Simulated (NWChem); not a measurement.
System: CH$_{4}$N$_{2}$OSi; SMILES N[Si@H]1N=CO1

Input file for NWChem:

```
start job
memory heap 200 mb stack 900 mb global 1100 mb
geometry units angstroms noautosym nocenter noautoz
  N     -0.087440     1.845154    -0.511974
  Si    -0.172548     0.402708     0.364771
  N     -1.033126    -0.979840    -0.337566
  C      0.114476    -1.554408    -0.269520
  O      1.133022    -0.784305     0.184256
  H      0.087910     2.743727    -0.081135
  H     -0.065856     1.877721    -1.524008
  H     -0.358353     0.731778     1.796332
  H      0.356773    -2.598186    -0.528572
end
basis spherical
  N library pcsseg-1
  Si library pcsseg-1
  C library pcsseg-1
  O library pcsseg-1
  H library pcsseg-1
end
dft
  xc bhlyp
  iterations 150
end
property
  shielding
  efieldgrad
end
task dft property
```

Parts of the log:

```
             Northwest Computational Chemistry Package (NWChem) 7.3.0
             --------------------------------------------------------

                             Geometry "geometry" -> ""
                             -------------------------

 Output coordinates in angstroms (scale by  1.889725989 to convert to a.u.)

  No.       Tag          Charge          X              Y              Z
 ---- ---------------- ---------- -------------- -------------- --------------
    1 N                    7.0000    -0.08744000     1.84515400    -0.51197400
    2 Si                  14.0000    -0.17254800     0.40270800     0.36477100
    3 N                    7.0000    -1.03312600    -0.97984000    -0.33756600
    4 C                    6.0000     0.11447600    -1.55440800    -0.26952000
    5 O                    8.0000     1.13302200    -0.78430500     0.18425600
    6 H                    1.0000     0.08791000     2.74372700    -0.08113500
    7 H                    1.0000    -0.06585600     1.87772100    -1.52400800
    8 H                    1.0000    -0.35835300     0.73177800     1.79633200
    9 H                    1.0000     0.35677300    -2.59818600    -0.52857200

 Effective nuclear repulsion energy (a.u.)     229.9036456982

                              NWChem Property Module
                              ----------------------

  itol2e modified to match energy
  convergence criterion.

                                 NWChem DFT Module
                                 -----------------

 Summary of "ao basis" -> "ao basis" (spherical)
 ------------------------------------------------------------------------------
       Tag                 Description            Shells   Functions and Types
 ---------------- ------------------------------  ------  ---------------------
 N                          pcsseg-1                 7       17   3s3p1d
 Si                         pcsseg-1                10       24   4s5p1d
 C                          pcsseg-1                 7       17   3s3p1d
 O                          pcsseg-1                 7       17   3s3p1d
 H                          pcsseg-1                 3        5   2s1p

  itol2e modified to match energy
  convergence criterion.

            General Information
            -------------------
          SCF calculation type: DFT
          Wavefunction type:  closed shell.
          No. of atoms     :     9
          No. of electrons :    46
           Alpha electrons :    23
            Beta electrons :    23
          Charge           :     0
          Spin multiplicity:     1
          Use of symmetry is: off; symmetry adaption is: off
          Maximum number of iterations: 150
          AO basis - number of functions:   112
                     number of shells:    50
          Convergence on energy requested:  1.00D-07
          Convergence on density requested:  1.00D-05
          Convergence on gradient requested:  5.00D-04

              XC Information
              --------------
                        BHLYP Method XC Functional
                     Hartree-Fock (Exact) Exchange  0.500
                        Slater Exchange Functional  0.500 local
                    Becke 1988 Exchange Functional  0.500 non-local
              Lee-Yang-Parr Correlation Functional  1.000

             Grid Information
             ----------------
          Grid used for XC integration:  fine
          Radial quadrature: Mura-Knowles
          Angular quadrature: Lebedev.
          Tag              B.-S. Rad. Rad. Pts. Rad. Cut. Ang. Pts.
          ---              ---------- --------- --------- ---------
          N                   0.65       70          12.0       590
          Si                  1.10      123          10.0       770
          C                   0.70       70          12.0       590
          O                   0.60       70          11.0       590
          H                   0.35       60          13.0       590
          Grid pruning is: on
          Number of quadrature shells:   643
          Spatial weights used:  Erf1

[...]

          -----------------------------------------
          Chemical Shielding Tensors (GIAO, in ppm)
          -----------------------------------------

                                NWChem CPHF Module
                                ------------------

  scftype          =     RHF
  nclosed          =       23
  nopen            =        0
  variables        =     2047
  # of vectors     =        3
  tolerance        = 0.10D-03
  level shift      = 0.00D+00
  max iterations   =       50
  max subspace     =       30

 SCF residual:    7.3411089640770832E-005

Iterative solution of linear equations
  No. of variables     2047
  No. of equations        3
  Maximum subspace       30
        Iterations       50
       Convergence  1.0D-04

   iter   nsub   residual    time
   ----  ------  --------  ---------
     1      3    7.49D-01      42.8
     2      6    1.12D-01      48.2
     3      9    1.23D-02      53.8
     4     12    1.41D-03      59.2
     5     15    1.79D-04      64.6
     6     18    1.64D-05      70.1

      Atom:    1  N
        Diamagnetic
    303.5248      2.9862      0.4867
      2.9862    332.9920     -4.7627
      0.4867     -4.7627    325.1095

        Paramagnetic
    -88.1616      2.9081     -7.7389
      2.9081    -98.6902    -21.5106
     -7.7389    -21.5106    -99.0651

        Total Shielding Tensor
    215.3632      5.8942     -7.2522
      5.8942    234.3018    -26.2733
     -7.2522    -26.2733    226.0444

           isotropic =     225.2365
          anisotropy =      50.2258

          Principal Components and Axis System
                 1           2           3
              258.7203    213.6815    203.3076

      1         0.2076      0.9653      0.1584
      2         0.7393     -0.2609      0.6208
      3        -0.6405      0.0118      0.7678

      Atom:    2  Si
        Diamagnetic
    877.9344     -1.6740      0.2383
     -1.6740    884.3947      0.0155
      0.2383      0.0155    875.3736

        Paramagnetic
   -493.7555     25.4313      1.0317
     25.4313   -523.1881     -2.6686
      1.0317     -2.6686   -533.5439

        Total Shielding Tensor
    384.1790     23.7573      1.2701
     23.7573    361.2066     -2.6531
      1.2701     -2.6531    341.8298

           isotropic =     362.4051
          anisotropy =      55.0169

          Principal Components and Axis System
                 1           2           3
              399.0830    347.7472    340.3851

      1         0.8469     -0.4789     -0.2309
      2         0.5316      0.7581      0.3777
      3        -0.0058     -0.4427      0.8967

      Atom:    3  N
        Diamagnetic
    325.3384     -7.5015      1.7900
     -7.5015    331.0693      6.7091
      1.7900      6.7091    309.0834

        Paramagnetic
   -359.2859      6.1647    -64.3584
      6.1647   -494.1301   -111.0625
    -64.3584   -111.0625   -195.9282

        Total Shielding Tensor
    -33.9475     -1.3367    -62.5684
     -1.3367   -163.0608   -104.3534
    -62.5684   -104.3534    113.1553

           isotropic =     -27.9510
          anisotropy =    -259.4290

          Principal Components and Axis System
                 1           2           3
             -200.9037    165.6354    -48.5847

      1         0.1335     -0.2846      0.9493
      2         0.9322     -0.2890     -0.2178
      3         0.3364      0.9140      0.2267

      Atom:    4  C
        Diamagnetic
    265.4163      1.6657      7.2407
      1.6657    254.3195      6.2271
      7.2407      6.2271    238.2155

        Paramagnetic
   -260.8088    -57.4354    -38.0871
    -57.4354   -326.4135    -71.6759
    -38.0871    -71.6759   -177.5027

        Total Shielding Tensor
      4.6075    -55.7698    -30.8464
    -55.7698    -72.0940    -65.4489
    -30.8464    -65.4489     60.7128

           isotropic =      -2.2579
          anisotropy =    -190.0835

          Principal Components and Axis System
                 1           2           3
             -128.9802     88.4193     33.7873

      1         0.4288     -0.1174      0.8957
      2         0.8302     -0.3397     -0.4420
      3         0.3562      0.9332     -0.0482

      Atom:    5  O
        Diamagnetic
    397.1948      2.4419      4.3746
      2.4419    405.7056      9.5219
      4.3746      9.5219    382.6187

        Paramagnetic
   -317.2264     71.0998     42.5828
     71.0998   -386.1250    -32.5964
     42.5828    -32.5964   -237.5794

        Total Shielding Tensor
     79.9684     73.5417     46.9575
     73.5417     19.5806    -23.0745
     46.9575    -23.0745    145.0393

           isotropic =      81.5294
          anisotropy =     134.8958

          Principal Components and Axis System
                 1           2           3
              171.4599    114.1334    -41.0051

      1         0.5345      0.6233     -0.5708
      2         0.1320      0.6055      0.7848
      3         0.8348     -0.4949      0.2414

      Atom:    6  H
        Diamagnetic
     21.9082      3.3325      1.2506
      3.3325     43.2924      5.6844
      1.2506      5.6844     27.2408

        Paramagnetic
      1.9595     -0.9756     -0.3705
     -0.9756     -4.9172     -1.3560
     -0.3705     -1.3560     -0.9240

        Total Shielding Tensor
     23.8677      2.3569      0.8801
      2.3569     38.3752      4.3284
      0.8801      4.3284     26.3168

           isotropic =      29.5199
          anisotropy =      15.9539

          Principal Components and Axis System
                 1           2           3
               40.1559     24.9330     23.4709

      1         0.1525      0.0775      0.9853
      2         0.9404     -0.3179     -0.1206
      3         0.3038      0.9450     -0.1213

      Atom:    7  H
        Diamagnetic
     20.9087      0.3610     -0.2841
      0.3610     27.3133     -3.6519
     -0.2841     -3.6519     43.6389

[...]
```

Level: BHandHLYP/pcSseg-1, GIAO. Geometry: optimised at PBE0/def2-SVP. NWChem prints the field gradient with the sign opposite to the second derivative of the potential. The printed shielding anisotropy is the first printed principal value minus the mean of the other two.
